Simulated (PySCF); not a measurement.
## Level dependence for `c1(N)ccccc1Br`, C₆H₆BrN

Cartesian coordinates in Å; atom numbers follow the order of the lines, from 1:
```xyz
14

N     2.163   -0.406   -0.610
C     0.861   -0.198   -0.243
C     0.080   -1.237    0.299
C    -1.227   -1.022    0.715
C    -1.810    0.241    0.605
C    -1.062    1.285    0.069
C     0.247    1.067   -0.347
Br    1.235    2.509   -1.081
H     2.594    0.293   -1.202
H     2.454   -1.359   -0.771
H     0.528   -2.230    0.394
H    -1.798   -1.855    1.131
H    -2.837    0.414    0.930
H    -1.492    2.283   -0.035
```

Two-component X2C with spin–orbit coupling, PySCF, PBE0-D3(BJ)/def2-SVP geometry. At PBE/pcSseg-1 (x2c-TZVPall-2c with free s on Br), spin–orbit X2C: σ(Br, atom 8), ppm = 2432; σ(C7), ppm = 68.3; Vzz(Br, atom 8), au = 7.529.

Question: How do these values move with B3LYP/pcJ-1 (dyall-v2z on Br), spin–orbit X2C; BHandHLYP/pcJ-1 (dyall-v2z on Br), spin–orbit X2C; KT2/pcJ-1 (dyall-v2z on Br), spin–orbit X2C; PBE/pcJ-1 (dyall-v2z on Br), spin–orbit X2C?

Answer: 
| level | σ(Br, atom 8), ppm | σ(C7), ppm | Vzz(Br, atom 8), au | basis functions |
| --- | --- | --- | --- | --- |
| B3LYP/pcJ-1 (dyall-v2z on Br), spin–orbit X2C | 2470 | 65.3 | 7.949 | 332 |
| BHandHLYP/pcJ-1 (dyall-v2z on Br), spin–orbit X2C | 2569 | 71.9 | 8.074 | 332 |
| KT2/pcJ-1 (dyall-v2z on Br), spin–orbit X2C | 2488 | 81.4 | 7.483 | 332 |
| PBE/pcJ-1 (dyall-v2z on Br), spin–orbit X2C | 2430 | 67.0 | 7.710 | 332 |

σ(Br, atom 8), ppm: from 2430 (PBE/pcJ-1 (dyall-v2z on Br), spin–orbit X2C) to 2569 (BHandHLYP/pcJ-1 (dyall-v2z on Br), spin–orbit X2C). σ(C7), ppm: from 65.3 (B3LYP/pcJ-1 (dyall-v2z on Br), spin–orbit X2C) to 81.4 (KT2/pcJ-1 (dyall-v2z on Br), spin–orbit X2C). Vzz(Br, atom 8), au: from 7.483 (KT2/pcJ-1 (dyall-v2z on Br), spin–orbit X2C) to 8.074 (BHandHLYP/pcJ-1 (dyall-v2z on Br), spin–orbit X2C).

Timing: 5 timed runs behind this (inputs of 14 atoms) needed 80 s to 5.9 min of wall time each (median 2.2 min), on one thread of Arm Neoverse V2. For example: KT2/pcJ-1 Br:dyall-v2z NMR shielding, 1.8 min; PBE/pcJ-1 Br:dyall-v2z NMR shielding, 2.2 min; B3LYP/pcJ-1 Br:dyall-v2z NMR shielding, 5.5 min; BHandHLYP/pcJ-1 Br:dyall-v2z NMR shielding, 5.9 min. Each time covers all that its run computed. The hosts were shared with other jobs, which can slow a run.
